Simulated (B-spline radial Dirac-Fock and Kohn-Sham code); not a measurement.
Core and valence levels of Ra¹⁶⁺

System: Ra¹⁶⁺, configuration [Xe] 4f14 5d4; nuclear rms radius 5.7211 fm (A = 226).

Level of theory: multi-electron Dirac-Fock with separately optimised hole states, Breit and Lamb-shift corrections added in first order; a radial atomic solver. Electron correlation is not included. Energies are counted from the vacuum level.

All terms are in eV, carry their sign (relaxation lowers the binding energy) and add up to the binding energy; ⟨r⟩ is the mean radius of the orbital in the initial state.

```
subshell  −ε (Koopmans)  relaxation    Gaunt  retardation  self-energy  vacuum polarisation  binding energy  ⟨r⟩ (bohr)
      1s       104962.0      -92.05  -454.98        43.59      -285.71                66.97        104239.8       0.015
      2s        19704.5      -51.98   -54.00         4.11       -45.33                10.16         19567.5       0.060
   2p1/2        18955.3      -57.42   -91.48         9.05        -3.02                 0.99         18813.4       0.049
   2p3/2        15875.6      -52.21   -59.30        13.74        -4.04                -0.32         15773.5       0.059
      3s         5196.9      -26.16   -10.50         0.78       -10.63                 2.36          5152.8       0.157
   3p1/2         4858.6      -27.59   -17.93         1.49        -0.97                 0.25          4813.9       0.148
   3p3/2         4149.2      -24.78   -11.21         2.74        -1.05                -0.09          4114.8       0.165
   3d3/2         3609.3      -28.21    -8.05         0.78         0.70                -0.11          3574.4       0.143
   3d5/2         3463.3      -27.26    -5.63         0.85         0.32                -0.10          3431.5       0.148
      4s         1544.8       -8.40    -2.42         0.19        -2.78                 0.62          1532.0       0.343
   4p1/2         1393.3       -8.50    -4.16         0.34        -0.20                 0.06          1380.9       0.342
   4p3/2         1209.8       -7.12    -2.38         0.66        -0.23                -0.03          1200.7       0.376
   4d3/2          965.0       -7.36    -1.34         0.12         0.20                -0.03           956.5       0.376
   4d5/2          930.5       -6.94    -0.78         0.14         0.11                -0.03           923.0       0.386
   4f5/2          609.8       -7.47     0.03        -0.06         0.17                -0.02           602.5       0.380
   4f7/2          601.3       -7.24     0.28        -0.06         0.13                -0.02           594.4       0.385
      5s          554.1       -1.22    -0.60         0.05        -0.70                 0.16           551.8       0.715
   5p1/2          491.6       -1.17    -0.96         0.08        -0.04                 0.01           489.5       0.741
   5p3/2          446.7       -0.92    -0.54         0.16        -0.04                -0.01           445.4       0.803
      5d          352.6       -0.69    -0.17         0.03         0.04                -0.01           351.8       0.894
```

For the deepest level, K (1s), the Breit terms make up -0.395 % of the binding energy, QED -0.210 % and orbital relaxation -0.088 %.

Spin-orbit splittings: 2p 3039.9 eV, 3p 699.1 eV, 3d 142.9 eV, 4p 180.2 eV, 4d 33.56 eV, 4f 8.08 eV, 5p 44.14 eV.

Going to the tabulated ground configuration of the next ion removes an electron from O4,5 (5d), computed at 351.8 eV. NIST lists 356 ± 3 eV as the ionisation energy of this species (theoretical), +4.20 eV from the computed value. Where a p, d or f shell is open in either ion the computed value averages over both j values and all terms, while the table refers to the lowest levels; that difference holds spin-orbit splitting (largest in heavy or highly charged ions), term energies where several electrons share open shells, and correlation, and it can reach 10 % or more.
